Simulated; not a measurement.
Reactions of CH5FOSi (`C[SiH](O)F`).

Computed with an electronic-structure code on PBE0-D4/def2-TZVP structures; ΔE is electronic, products minus reactants. CCSD(T)/CBS adds triple-zeta CCSD(T) − MP2 to the extrapolated MP2 energy (def2 sets, frozen cores). This one scheme is used for every species, atoms too. DFT in def2-TZVPP. No spin–orbit coupling; open shells (•) take unrestricted orbitals. Spin–orbit coupling would lower the free atoms: a little for C, F, O, Si. Each species was taken in one conformer, which may not be the lowest.

```tsv
reaction	CCSD(T)/CBS(def2) (kcal/mol)
`C[SiH](O)F` + `[SiH3]`• → `C[SiH]([O])F`• + SiH₄	30.8
`C[SiH](O)F` + `C=C[SiH2]O` → `O[SiH2]/C=C\[SiH](O)F` + CH₄	?
`C[SiH](O)F` → `C[Si]F` + H₂O	73.8
`C[SiH](O)F` → C• + F• + 5 H• + O• + Si•	836.1
`C[SiH](O)F` → `CF` + `O[SiH]`	?
`C[SiH](O)F` + H₂S → `C[SiH](O)S` + H–F	20.2
```

Q: Fill in the missing values. (Best estimate.)

A: The calculation gave: `C[SiH](O)F` + `C=C[SiH2]O` → `O[SiH2]/C=C\[SiH](O)F` + CH₄: -3.0 kcal/mol; `C[SiH](O)F` → `CF` + `O[SiH]`: +107.0 kcal/mol.

Largest T1 diagnostic: 0.017, for `C[SiH]([O])F`•.

Wall times of runs on species here: PBE0-D4/def2-TZVP vibrational analysis (13 runs), 0.8 s to 4 min each. They ran on 2 to 4 threads of various AMD EPYC and Arm Neoverse processors (where recorded). Some shared hosts; development build.
